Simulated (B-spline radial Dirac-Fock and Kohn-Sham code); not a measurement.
Level of theory: Dirac-Fock (average of configuration) total-energy differences with a finite nucleus, the Breit interaction including its frequency dependence, and self-energy and vacuum-polarisation corrections; an atomic code on a B-spline grid. No correlation.

**Question.** Identify the element and charge state from the binding energies below (tabulated ground configuration; the least bound level is included).

```
level  binding energy (eV)
   1s             174176.3
   2s              35910.2
2p3/2              26134.9
3d3/2               7087.3
4f7/2               1925.3
5p3/2               1372.7
   5d               1193.5
```

**Answer.** Hs³⁵⁺: Z = 108 with 73 electrons, [Xe] 4f14 5d5. The hydrogen-like estimate √(E/Ry) = 113.1 for the K level lies 5.1 above Z (screening lowers it, relativity raises it); the outermost level, at 1193.5 eV, fixes the charge.

**Question.** An atom or ion in its tabulated ground configuration has these computed binding energies (the last is its least bound level). Which is it?

```tsv
level	binding energy (eV)
1s	13734.9
2s	2047.7
2p1/2	1857.4
2p3/2	1810.7
3s	491.9
3p1/2	423.2
3d	303.8
```

**Answer.** Br¹⁰⁺: Z = 35 with 25 electrons, [Ar] 3d7. The hydrogen-like estimate √(E/Ry) = 31.8 for the K level lies 3.2 below Z; the outermost level, at 303.8 eV, fixes the charge.

**Question.** Identify the element and charge state from the binding energies below (tabulated ground configuration; the least bound level is included).

```tsv
level	binding energy (eV)
2p1/2	11929.4
3d3/2	2254.3
4p1/2	865.2
4p3/2	795.1
4d3/2	623.0
4f	392.7
5s	385.0
```

**Answer.** W¹⁶⁺: Z = 74 with 58 electrons, [Kr] 4d10 4f11 5s1.

**Question.** Identify the element and charge state from the binding energies below (tabulated ground configuration; the least bound level is included).

```csv
level,binding energy (eV)
1s,113603.8
2s,26377.5
2p3/2,22392.9
3s,10572.6
3p,9742.0
```

**Answer.** Ac⁷⁴⁺: Z = 89 with 15 electrons, [Ne] 3s2 3p3. The hydrogen-like estimate √(E/Ry) = 91.4 for the K level lies 2.4 above Z (screening lowers it, relativity raises it); the outermost level, at 9742.0 eV, fixes the charge.

**Question.** An atom or ion in its tabulated ground configuration has these computed binding energies (the last is its least bound level). Which is it?

```
level  binding energy (eV)
    K              57849.2
   L1              12877.6
   L2              12452.0
   L3              11634.9
   M1               5192.4
 M2,3               4923.8
```

**Answer.** Dy⁵³⁺: Z = 66 with 13 electrons, [Ne] 3s2 3p1. The hydrogen-like estimate √(E/Ry) = 65.2 for the K level lies 0.8 below Z (screening lowers it, relativity raises it); the outermost level, at 4923.8 eV, fixes the charge.
